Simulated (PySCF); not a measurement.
A PySCF script (with the pyscf-properties extension) for the NMR shieldings of SMILES CSc1c(Br)ncpc1C, C6H7BrNPS, on a GFN2-xTB geometry:

```python
import basis_set_exchange as bse
import numpy as np
from pyscf import gto, dft
from pyscf.prop import nmr

atoms = """
C    -2.604089    0.050392   -0.007761
S    -1.359169    0.815090    1.076847
C     0.091606   -0.077741    0.524050
C     0.289828   -1.400022    0.922638
Br   -0.952366   -2.249563    2.092826
N     1.289070   -2.169958    0.578412
C     2.262822   -1.761651   -0.195436
P     2.474558   -0.180263   -0.890727
C     1.018448    0.581289   -0.269785
C     0.802290    2.016034   -0.640113
H    -2.690242   -1.010222    0.204204
H    -2.334491    0.220256   -1.046191
H    -3.538968    0.550181    0.222555
H     3.019498   -2.513288   -0.396182
H    -0.142565    2.138078   -1.169036
H     0.753285    2.632101    0.257048
H     1.613486    2.371318   -1.273258
"""
names = dict.fromkeys(["C", "S", "Br", "N", "P", "H"], "pcSseg-1")
basis = {el: gto.basis.parse(bse.get_basis(n, elements=[el], fmt="nwchem")) for el, n in names.items()}
mol = gto.M(atom=atoms, basis=basis, charge=0, verbose=0)
mf = dft.RKS(mol, xc="PBE0")
mf.grids.level = 2
mf.grids.alignment = dft.numint.BLKSIZE   # the property module wants whole blocks of grid points
mf.conv_tol = 1e-9
mf.kernel()

calc = nmr.RKS(mf)   # GIAO
C = mf.mo_coeff
Co = C[:, mf.mo_occ > 0]
resp = mf.gen_response(singlet=True, hermi=2)
def vind(x):   # induced exchange potential for any number of trial vectors
    d = np.einsum("pi,xij,qj->xpq", C, 2 * x.reshape(-1, C.shape[1], Co.shape[1]), Co, optimize=True)
    return np.einsum("xpq,pi,qj->xij", resp(d - d.transpose(0, 2, 1)), C, Co, optimize=True).ravel()
mo1, _ = nmr.rhf.solve_mo1(calc, with_cphf=vind)
sigma = calc.kernel(mo1)
for i, s in enumerate(sigma):   # ppm
    w = np.linalg.eigvalsh((s + s.T) / 2)
    print("%2d %-2s iso %8.1f  s11 %8.1f  s22 %8.1f  s33 %8.1f" % (i, mol.atom_pure_symbol(i), w.mean(), *w))
```

Question: What does it print?

Answer: 
```
 0 C  iso    164.4  s11    144.6  s22    160.3  s33    188.3
 1 S  iso    496.5  s11    361.7  s22    409.3  s33    718.4
 2 C  iso     41.9  s11    -44.6  s22     37.2  s33    132.9
 3 C  iso     10.2  s11    -47.6  s22     21.7  s33     56.5
 4 Br iso   1779.8  s11   1259.6  s22   1336.7  s33   2743.0
 5 N  iso   -108.3  s11   -417.2  s22   -160.2  s33    252.4
 6 C  iso     -2.8  s11   -170.0  s22     21.3  s33    140.4
 7 P  iso    104.0  s11    -93.1  s22    -77.2  s33    482.2
 8 C  iso    -10.7  s11   -174.1  s22    -28.3  s33    170.5
 9 C  iso    154.7  s11    141.4  s22    150.3  s33    172.5
10 H  iso     28.5  s11     21.2  s22     30.9  s33     33.4
11 H  iso     29.7  s11     23.8  s22     28.3  s33     36.9
12 H  iso     29.7  s11     24.9  s22     25.8  s33     38.3
13 H  iso     21.6  s11     18.6  s22     19.6  s33     26.6
14 H  iso     28.5  s11     22.9  s22     29.8  s33     32.9
15 H  iso     28.5  s11     22.8  s22     28.7  s33     33.9
16 H  iso     28.8  s11     23.4  s22     28.5  s33     34.4
```

These numbers come from an equivalent density-fitted implementation of the same equations, which agrees with the script to about 0.01 ppm for H and up to a few tenths of a ppm for heavy atoms, so last digits may differ.

Relativistic effects, spin–orbit coupling among them, are left out; they matter for Br and for the light atoms bonded to it.

Size and cost of the density-fitted run: 243 basis functions, 69 s wall time on 1 thread of an Arm Neoverse V2, shared host; peak memory 1.1 GiB.
